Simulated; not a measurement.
All-electron atom: the polonium ion Po39+ in [Kr] 4d9.

All-electron calculation, non-relativistic Kohn-Sham, LB94 model potential, spin-polarised, spherical densities, point nucleus; open shells are filled with parallel spins first (spin-orbit coupling, left out, can overturn this in heavy ions); relativity is left out, which matters for an element this heavy. Program: a radial shooting solver on a logarithmic mesh with Libxc functionals.

Energy parts (Ry):
kinetic: 39593.7394
electron-nucleus: -88237.5913
Hartree: 9704.4713
(The LB94 potential has no energy functional, so no total or exchange-correlation energy is given.)

Orbitals (lengths in bohr, moments of r in powers of bohr):
orbital	occ.	eigenvalue (Ry)	<r^4>
1s down	1	-6243.948	4.716e-07
1s up	1	-6243.943	4.716e-07
2s up	1	-1161.980	0.00007499
2s down	1	-1161.938	0.00007498
2p up	3	-1124.958	0.00004672
2p down	3	-1124.935	0.00004671
3s up	1	-372.6237	0.002371
3s down	1	-372.6216	0.002371
3p up	3	-355.1293	0.002070
3p down	3	-355.1127	0.002070
3d up	5	-322.5044	0.001343
3d down	5	-322.4522	0.001343
4s up	1	-164.2234	0.03672
4s down	1	-164.0805	0.03674
4p up	3	-156.3501	0.03660
4p down	3	-156.2095	0.03662
4d up	5	-142.1211	0.03473
4d down	4	-141.9940	0.03473
5s up	0	-93.02827	0.3094
5s down	0	-92.96055	0.3099
5p up	0	-89.28465	0.3232
5p down	0	-89.21944	0.3237

The highest occupied level is 4d down at -1931.9 eV. The density falls to 0.001 e/bohr^3 at r = 1.03 bohr. Summed over all electrons, <r^2> = 3.304 bohr^2, which gives a Langevin (diamagnetic) susceptibility term of -2.62 x 10^-6 cm^3/mol. The spin density at the nucleus is -0.260 e/bohr^3 (1s 0.203, 2s -2.035, 3s 1.954, 4s -0.382). Spin moment in Bohr magnetons: 1.

Run time: the calculation behind this took 0.12 s (wall time) on one thread (processor not recorded).
